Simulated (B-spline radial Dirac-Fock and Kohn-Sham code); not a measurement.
# What relativity does to the binding energies of Db⁶³⁺

System: the Db⁶³⁺ ion, configuration [Kr] 4d6 (predicted ground configuration).

Both columns are ΔSCF binding energies of the configuration average from an atomic code on a B-spline grid: non-relativistic Hartree-Fock with a point nucleus, and Dirac-Fock with a finite nucleus and the Coulomb interaction alone, averaged over the two j levels with weights 2j+1.

| shell | Hartree-Fock (eV) | Dirac-Fock (eV) | shift (eV) | shift (%) |
| --- | --- | --- | --- | --- |
| 1s | 136563.1 | 165667.9 | +29104.74 | +21.31 |
| 2s | 27498.1 | 35805.8 | +8307.68 | +30.21 |
| 2p | 26802.3 | 29746.6 | +2944.25 | +10.99 |
| 3s | 9841.3 | 12123.4 | +2282.03 | +23.19 |
| 3p | 9505.4 | 10425.3 | +919.91 | +9.68 |
| 3d | 8893.5 | 8916.5 | +23.09 | +0.26 |
| 4s | 4780.0 | 5585.1 | +805.11 | +16.84 |
| 4p | 4614.0 | 4957.4 | +343.43 | +7.44 |
| 4d | 4333.3 | 4374.6 | +41.34 | +0.95 |

Relativity binds 1s, 2s, 2p, 3s, 3p, 3d, 4s, 4p, 4d more strongly, among those listed most of all 2s in relative terms.

Values without a named source are computed, but for edge energies of neutral atoms, which are taken from tables.
